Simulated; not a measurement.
`FC/C(F)=C\C(F)(F)F` → `F/C=C/C(F)(F)F` + `[CH]F` at 500 K and 1 bar (formal loss of a carbene).

Calculated with an electronic-structure code (gas phase, PBE0-D4/def2-TZVP geometries, no zero-point term in ΔE). CCSD(T)/CBS is the MP2 limit (def2-TZVPP, def2-QZVPP) plus CCSD(T) − MP2 in def2-TZVPP, frozen cores. This one scheme is used for every species. Double bonds are as drawn, so ΔE can hold a change between cis and trans. One conformer a species, not always the lowest.

| species | CCSD(T)/CBS energy (Eh) | H − E (kJ/mol) | S (J/(mol·K)) |
| --- | --- | --- | --- |
| `FC/C(F)=C\C(F)(F)F` | -652.93983 | 242.6 | 471.9 |
| `F/C=C/C(F)(F)F` | -514.50049 | 174.6 | 397.4 |
| `[CH]F` | -138.29972 | 50.0 | 241.9 |

H − E and S are ideal-gas, rigid-rotor, harmonic terms from PBE0-D4/def2-TZVP, for one conformer and one mirror image of each species. 1 Eh = 2625.50 kJ/mol, R = 8.31446 J/(mol·K).

By hand: ΔE, ΔH, ΔS and ΔG.

ΔE = (-514.50049) + (-138.29972) − (-652.93983) = 0.13962 Eh = 366.6 kJ/mol. Δ(H − E) = 174.6 + 50.0 − 242.6 = -18.0, so ΔH = 348.6 kJ/mol. ΔS = 397.4 + 241.9 − 471.9 = 167.4 J/(mol·K). ΔG = 348.6 − 500 × (167.4)/1000 = 264.9 kJ/mol.

By hand: the equilibrium constant, and the temperature at which ΔG would vanish if ΔH and ΔS stayed fixed.

log₁₀ K = −ΔG/(RT ln 10) = -27.7. ΔG = 0 at ΔH/ΔS = 2082 K.

The number of gas molecules changes by +1, which sets the sign of ΔS. A doubt of 5 kJ/mol in ΔE shifts log₁₀ K by 0.5 here. Other conformers and mirror images would add mixing entropy, several J/(mol·K) or more a flexible species. Modes under 60 cm⁻¹, often nearly free rotors, make the harmonic entropy too high. These are equilibria of isolated gas molecules and say nothing of rates. Largest T1 diagnostic: 0.018 (customary marks: 0.02 for closed shells, 0.045 for open ones).

Wall-clock times of runs on species here (3 to 12 atoms): CCSD(T)/def2-TZVPP single point (3 runs), 1.8 to 27 s each on 2 threads, plus one NVIDIA H100 GPU for 2 of the runs; PBE0-D4/def2-TZVP vibrational analysis (3 runs), 5.5 s to 1.9 min each on 2 threads, plus one NVIDIA H100 GPU for 2 of the runs. The processor was AMD EPYC 7R13 (where recorded). Some hosts and some GPUs were shared, and the program was a development build.
